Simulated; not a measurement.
Yb4+, configuration [Kr] 4d10 4f12 5s2 5p5.75 6s0.25 (fractional occupations, a model configuration). All-electron calculation, Dirac Kohn-Sham, LDA (Slater exchange, VWN5 correlation), spin-unpolarised, spherical densities, point nucleus; open shells are shared between the two j in proportion to 2j + 1. Program: a radial shooting solver on a logarithmic mesh with Libxc functionals.

Unscreened Slater integrals over Kohn-Sham orbitals (hartree). Large and small components are both included.

F0(6s1/2,6s1/2): 0.34137
F0(6s1/2,4f7/2): 0.44462
G3(6s1/2,4f7/2): 0.020110
F0(6s1/2,4f5/2): 0.44513
G3(6s1/2,4f5/2): 0.019758
F0(6s1/2,5p3/2): 0.41200
G1(6s1/2,5p3/2): 0.042780
F0(4f7/2,4f7/2): 1.3241
F2(4f7/2,4f7/2): 0.62954
F4(4f7/2,4f7/2): 0.39495
F6(4f7/2,4f7/2): 0.28412
F0(4f7/2,4f5/2): 1.3336
F2(4f7/2,4f5/2): 0.63435
F4(4f7/2,4f5/2): 0.39803
G2(4f7/2,4f5/2): 0.63239
G4(4f7/2,4f5/2): 0.39686
G6(4f7/2,4f5/2): 0.28552
F0(4f7/2,5p3/2): 0.79873
F2(4f7/2,5p3/2): 0.26348
G2(4f7/2,5p3/2): 0.12560
G4(4f7/2,5p3/2): 0.099403
F0(4f5/2,4f5/2): 1.3434
F2(4f5/2,4f5/2): 0.63935
F4(4f5/2,4f5/2): 0.40125
F0(4f5/2,5p3/2): 0.80077
F2(4f5/2,5p3/2): 0.26098
G2(4f5/2,5p3/2): 0.12209
G4(4f5/2,5p3/2): 0.097044
F0(5p3/2,5p3/2): 0.65930
F2(5p3/2,5p3/2): 0.35689

Timing: the calculation behind this took 0.17 s on one thread (processor not recorded).
